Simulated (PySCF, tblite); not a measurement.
Isomers of C5H8NO (doublet state), one GFN2-xTB conformer each. Single-point energies are computed at B3LYP/pcH-1 (PySCF, gas phase, no added dispersion term), electronic only. GFN2-xTB treats the open shell by occupation alone, and not every SCF solution was tested for stability.

Question: Rank them by B3LYP/pcH-1 energy, lowest first (kcal/mol).
A. `CN1C[CH]CC1=O` [radical]
B. `[CH3:1][C:2](=[O:3])[NH:4][C:5]1[CH2:6][CH2:7]1` (doublet state) with C1–C2–N4–C5 173°, C2–N4–C5–C6 47°
C. `[CH:1]1[CH2:2][CH:3]=[N:4][CH2:5][O:6][CH2:7]1` (doublet state) with C7–C1–C2–C3 75°, C1–C2–C3–N4 -51°, C3–N4–C5–O6 -9°, N4–C5–O6–C7 71°
D. `[H]/[N:1]=[CH:2]\[C@@H:3]1[CH:4][CH2:5][CH2:6][O:7]1` (doublet state) with N1–C2–C3–C4 119°, C2–C3–C4–C5 -109°, C3–C4–C5–C6 5°, C4–C5–C6–O7 -19°, C5–C6–O7–C3 27°
E. `[CH2:1][N:2]1[CH2:3][CH2:4][CH2:5][C:6]1=[O:7]` (doublet state) with H–C1–N2–C3 2° and -178°, C1–N2–C3–C4 -163°, N2–C3–C4–C5 -28°, C3–C4–C5–C6 28°, C4–C5–C6–O7 163°
F. `[CH3:1]/[C:2]=[N:3]/[CH2:4][CH2:5][CH:6]=[O:7]` (doublet state) with C2–N3–C4–C5 118°, N3–C4–C5–C6 59°, C4–C5–C6–O7 142°
G. `[CH2:1]/[CH:2]=[CH:3]\[NH:4][C:5]([CH3:6])=[O:7]` (doublet state) with H–C1–C2–C3 180° and 0°, C2–C3–N4–C5 180°, C3–N4–C5–C6 180°
H. `[CH2:1][C:2](=[CH2:3])[NH:4][C:5]([CH3:6])=[O:7]` (doublet state) with H–C1–C2–C3 180° and 0°, C1–C2–N4–C5 180°, C2–N4–C5–C6 180°
I. `[C:1]1=[N:2][CH2:3][O:4][CH2:5][CH2:6][CH2:7]1` (doublet state) with C1–N2–C3–O4 -24°, N2–C3–O4–C5 57°, C3–O4–C5–C6 -87°, O4–C5–C6–C7 81°
J. `[CH:1]1[CH:2]=[N:3][CH2:4][O:5][CH2:6][CH2:7]1` (doublet state) with C7–C1–C2–N3 1°, C2–N3–C4–O5 8°, N3–C4–O5–C6 -54°, C4–O5–C6–C7 88°

Answer: G (0.0), E (2.8), H (6.8), A (7.7), J (30.2), B (30.7), F (35.9), I (42.0), D (42.1), C (43.7).

As drawn, the lowest has an N–H bond, which the highest lacks. Neighbours under 5.0 kcal/mol apart ([CH2]/C=C\NC(C)=O and [CH2]N1CCCC1=O; [CH2]N1CCCC1=O and [CH2]C(=C)NC(C)=O; [CH2]C(=C)NC(C)=O and CN1C[CH]CC1=O; [CH]1C=NCOCC1 and CC(=O)N[C]1CC1; others) can change places with a better method, another conformer or zero-point energy. GFN2-xTB itself gives, in the same order: 16.4, 0.0, 23.6, 7.0, 23.6, 35.2, 53.0, 34.6, 45.4, 38.2. GFN2-xTB puts [CH2]N1CCCC1=O lowest instead; measured from each level's own lowest isomer, the values differ by up to 17.1 kcal/mol (C/[C]=N/CCC=O: 53.0 against 35.9).

Question: What happens when harmonic zero-point energies from GFN2-xTB frequencies are added?

Answer: 
```json
{"SMILES": "[CH2]/C=C\\NC(C)=O", "ZPE (kcal/mol)": "74.6", "electronic (kcal/mol)": "0.0", "with ZPE (kcal/mol)": "0.0"}
{"SMILES": "[CH2]N1CCCC1=O", "ZPE (kcal/mol)": "76.4", "electronic (kcal/mol)": "2.8", "with ZPE (kcal/mol)": "4.5"}
{"SMILES": "[CH2]C(=C)NC(C)=O", "ZPE (kcal/mol)": "74.2", "electronic (kcal/mol)": "6.8", "with ZPE (kcal/mol)": "6.3"}
{"SMILES": "CN1C[CH]CC1=O", "ZPE (kcal/mol)": "74.9", "electronic (kcal/mol)": "7.7", "with ZPE (kcal/mol)": "8.0"}
{"SMILES": "[CH]1C=NCOCC1", "ZPE (kcal/mol)": "76.1", "electronic (kcal/mol)": "30.2", "with ZPE (kcal/mol)": "31.7"}
{"SMILES": "CC(=O)N[C]1CC1", "ZPE (kcal/mol)": "75.3", "electronic (kcal/mol)": "30.7", "with ZPE (kcal/mol)": "31.4"}
{"SMILES": "C/[C]=N/CCC=O", "ZPE (kcal/mol)": "74.1", "electronic (kcal/mol)": "35.9", "with ZPE (kcal/mol)": "35.4"}
{"SMILES": "[C]1=NCOCCC1", "ZPE (kcal/mol)": "77.0", "electronic (kcal/mol)": "42.0", "with ZPE (kcal/mol)": "44.4"}
{"SMILES": "[H]/N=C\\[C@@H]1[CH]CCO1", "ZPE (kcal/mol)": "75.1", "electronic (kcal/mol)": "42.1", "with ZPE (kcal/mol)": "42.6"}
{"SMILES": "[CH]1CC=NCOC1", "ZPE (kcal/mol)": "75.6", "electronic (kcal/mol)": "43.7", "with ZPE (kcal/mol)": "44.7"}
```

The zero-point energies span 2.9 kcal/mol. The lowest isomer stays, but the order above it changes.

Wall time of the runs with 15 atoms in the input: PySCF (10 runs), 29 to 78 s each. They ran on one thread of various AMD EPYC and Arm Neoverse processors. The hosts were shared with other jobs, which can slow a run.
